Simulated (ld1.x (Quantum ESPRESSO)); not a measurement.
# Zr: TM pseudisation with LDA (PZ), scalar-relativistic reference atom.

| Quantity | Value |
| --- | --- |
| Element | Zr (Z = 40) |
| Generator | ld1.x (Quantum ESPRESSO) 7.5 |
| Type | norm-conserving Troullier–Martins (Kleinman–Bylander form) |
| Functional | LDA (PZ) |
| Relativity | scalar-relativistic |
| Frozen core | [Ar] 3d10 |
| Valence charge | 12 |
| Reference configuration | 4s2 4p6 4d2 5s1.5 5p0 (charge +0.5) |
| Partial waves | 4s (bound): rc 1.30 bohr; 4d (bound): rc 2.90 bohr; 4f channel at 0.05 Ry: rc 2.75 bohr; 4p (bound): rc 1.35 bohr |
| Local potential | the p channel |
| Core correction | none |

Occupied shells without a wave of their own: 5s. They enter only through the test configuration that unscreens the potential.

**Question.** Does the generator finish with these settings?

**Answer.** Yes, a potential is produced.

**Question.** Estimate the cutoffs (Ry, on a coarse ladder) from which the occupation-weighted sum of valence levels, in a spherical-Bessel basis at the reference potential, stays within 10 and 1 mRy of its value at 400 Ry.

**Answer.** 90 Ry and 140 Ry.

**Question.** Does the potential have ghost states?

**Answer.** No extra level below or beside the all-electron valence levels (s, d, f, p tested).

**Question.** Which valence shell sets the plane-wave cutoff?

**Answer.** 4s: its level needs 110 Ry to come within 1 mRy, against 80 Ry for 5s.

**Question.** Tests: 4s2 4p6 4d2 5s2 5p0; 4s2 4p6 4d2 5s1 5p0; 4s2 4p6 4d2 5s0 5p0; 4s2 4p6 4d0 5s0 5p0; 4s2 4p6 4d1 5s2 5p0; 4s2 4p5 4d2 5s2 5p0; 4s2 4p6 4d2 5s0 5p1. Which has the largest error in its energy relative to the reference configuration, and how large is it?

**Answer.** 4s2 4p6 4d0 5s0 5p0, with +120 meV (all-electron minus pseudo) on +74.82 eV.

Cost: the calculation behind this took 3.6 s on one thread (processor not recorded).
